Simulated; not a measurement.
(1) Predict a relaxed structure of Mo(CO)6 (MoC6O6), charge 0, singlet, at PBE-D4/def2-SVP.

## Answers

(1) 
```tsv
atom	x (Å)	y (Å)	z (Å)
Mo1	0.000	-0.001	0.000
C2	-0.491	-1.841	-0.776
O3	-0.772	-2.875	-1.213
C4	0.483	1.840	0.780
O5	0.751	2.876	1.220
C6	1.654	-0.818	0.911
O7	2.588	-1.272	1.422
C8	-1.647	0.824	-0.913
O9	-2.572	1.292	-1.429
C10	-1.126	-0.412	1.671
O11	-1.760	-0.644	2.611
C12	1.128	0.404	-1.671
O13	1.763	0.629	-2.612
```
Point group Oh (tolerance 0.1 Å). The metal has 6 neighbours: C 2.06 Å, C 2.06 Å, C 2.06 Å, C 2.06 Å, C 2.06 Å, C 2.06 Å. This is one stationary point.

In the def2 sets Mo takes a core potential; there is no spin–orbit coupling.

The PBE-D4/def2-SVP relaxation behind this (13 atoms in its input) took 13 s of wall time on 4 threads of Arm Neoverse V1. The host was shared with other jobs. The program was a development build.
